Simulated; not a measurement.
Input (PBE/def2-TZVP):

Input:
```yaml
crystal:
  periodic: [false, false, false]
  atoms:
    - {symbol: Ga, position_ang: [-0.00000000, -0.00000000, -0.40510264]}
    - {symbol: F, position_ang: [0.00000000, 0.00000000, 1.39535353]}
basis:
  gaussian:
    orbitals: def2-TZVP
hamiltonian:
  xc: {name: PBE}
relax: {f_tol: 0.003, max_steps: 100}
```

Output:

```
Functional definition: PBE
integrals: 0.02 GiB planned
524 factors; their error is unknown
mean field: 0.14 GiB planned
mean field evaluation 1: about -55083.6192 eV, gradient 5.1e1 eV
mean field evaluation 2: about -54959.0862 eV, gradient 2.4e2 eV
mean field evaluation 4: about -55086.8093 eV, gradient 1.8e1 eV
mean field evaluation 8: about -55087.1634 eV, gradient 3.6e-2 eV
mean field -55087.14998151 eV, -2024.4154224091 hartree, gradient 5.8e-5 eV, S^2 0.000000; 0 other end points of the search recorded, 0 dependent functions left out
the calculation of the forces begins
reference -55087.15000658 eV, -2024.4154233304 hartree; 20, 20 occupied and 59, 59 virtual orbitals, 524 factors
relax step   1: F+E_penalty+E_count = -55087.14998151 eV  Δ(F+E_penalty+E_count) = +0.000e0 eV  max|allowed force component| = 2.042e-1 eV/Å  Δτ_max = 0.0000 Å  (25 SCF iters, accepted)
these checks for a lower state are left out or cut short: starts, cluster_reference, orbital_swaps, neighbouring_geometries, increment
integrals: 0.02 GiB planned
524 factors; their error is unknown
mean field: 0.14 GiB planned
mean field evaluation 16: about -55087.1640 eV, gradient 2.7e-1 eV
mean field -55087.15072093 eV, -2024.4154495823 hartree, gradient 2.0e-5 eV, S^2 0.000000; 0 other end points of the search recorded, 0 dependent functions left out
the calculation of the forces begins
reference -55087.15074601 eV, -2024.4154505039 hartree; 20, 20 occupied and 59, 59 virtual orbitals, 524 factors
relax step   2: F+E_penalty+E_count = -55087.15072093 eV  Δ(F+E_penalty+E_count) = -7.394e-4 eV  max|allowed force component| = 1.118e-1 eV/Å  Δτ_max = 0.0023 Å  (27 SCF iters, accepted)
these checks for a lower state are left out or cut short: starts, cluster_reference, orbital_swaps, neighbouring_geometries, increment
integrals: 0.02 GiB planned
524 factors; their error is unknown
mean field: 0.14 GiB planned
mean field -55087.15104548 eV, -2024.4154615094 hartree, gradient 2.6e-5 eV, S^2 0.000000; 0 other end points of the search recorded, 0 dependent functions left out
the calculation of the forces begins
reference -55087.15107057 eV, -2024.4154624315 hartree; 20, 20 occupied and 59, 59 virtual orbitals, 524 factors
relax step   3: F+E_penalty+E_count = -55087.15104548 eV  Δ(F+E_penalty+E_count) = -3.246e-4 eV  max|allowed force component| = 2.052e-3 eV/Å  Δτ_max = 0.0029 Å  (25 SCF iters, accepted)
integrals: 0.02 GiB planned
524 factors; their error is unknown
mean field: 0.14 GiB planned
mean field evaluation 32: about -55087.1510 eV, gradient 2.5e-5 eV
mean field -55087.15104548 eV, -2024.4154615092 hartree, gradient 2.5e-5 eV, S^2 0.000000; 1 other end points of the search recorded, 0 dependent functions left out
the calculation of the forces begins
reference -55087.15107057 eV, -2024.4154624313 hartree; 20, 20 occupied and 59, 59 virtual orbitals, 524 factors
Total energy: -55087.15107057 eV, -2024.4154624313 hartree
Atom 0 at     0.000000     0.000000    -0.410309 Å, force     0.000000    -0.000000    -0.002050 eV/Å
Atom 1 at    -0.000000    -0.000000     1.400560 Å, force     0.000000    -0.000000     0.002050 eV/Å
Dipole moment:    -0.000000    -0.000000    -0.464337 e Å
```
